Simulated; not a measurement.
Reactions of ClFH5NSi2 (`F[SiH](Cl)N[SiH3]`).

Program: an electronic-structure code. Geometries: PBE0-D4/def2-TZVP. ΔE: electronic, gas phase. CCSD(T)/CBS is the MP2 limit (def2-TZVPP, def2-QZVPP) plus CCSD(T) − MP2 in def2-TZVPP, frozen cores. This one scheme is used for every species. For Br, Ge outer-core shells are correlated without core-valence functions, which leaves a few kJ/mol of doubt a bond. Scalar relativity is left out up to krypton. Each species was taken in one conformer, which may not be the lowest.

(1) Order these by ΔE at CCSD(T)/CBS, lowest first. (Estimate.)
A. `F[SiH](Cl)N[SiH3]` + `O[SiH3]` → `F[SiH](Cl)O[SiH3]` + `N[SiH3]`
B. `F[SiH](Cl)N[SiH3]` → `F[Si]Cl` + `N[SiH3]`
C. `F[SiH](Cl)N[SiH3]` + `O[SiH](Cl)[GeH3]` → `O[Si@H](Cl)[Si@H](F)Cl` + `[SiH3][NH][GeH3]`
D. `F[SiH](Cl)N[SiH3]` + `C=C[SiH2][S][GeH3]` → `C=C[SiH2]S[SiH3]` + `F[SiH](Cl)[NH][GeH3]`
E. `F[SiH](Cl)N[SiH3]` + `[NH2][GeH3]` → `F[SiH](Cl)[NH][GeH3]` + `N[SiH3]`
F. `F[SiH](Cl)N[SiH3]` + H₂ → `F[SiH2]N[SiH3]` + HCl
G. `F[SiH](Cl)N[SiH3]` → `N[SiH](F)Cl` + `[SiH2]`
H. `F[SiH](Cl)N[SiH3]` + `C=C(Br)CF` → `FC[SiH](F)Cl` + `C=C(Br)N[SiH3]`

Largest T1 diagnostic: 0.014, for `[SiH2]`.

Results:

(1) A (-12.4 kcal/mol), E (-0.9 kcal/mol), D (+7.3 kcal/mol), F (+21.2 kcal/mol), C (+24.7 kcal/mol), H (+28.9 kcal/mol), B (+55.5 kcal/mol), G (+69.2 kcal/mol).

Wall-clock times of runs on species here: CCSD(T)/def2-TZVPP single point (20 runs), 0.1 s to 6.2 min each. They ran on 2 to 4 threads of various AMD EPYC and Arm Neoverse processors (where recorded), plus one NVIDIA H100 GPU for 2 of the runs. Some shared hosts and GPUs; development build.
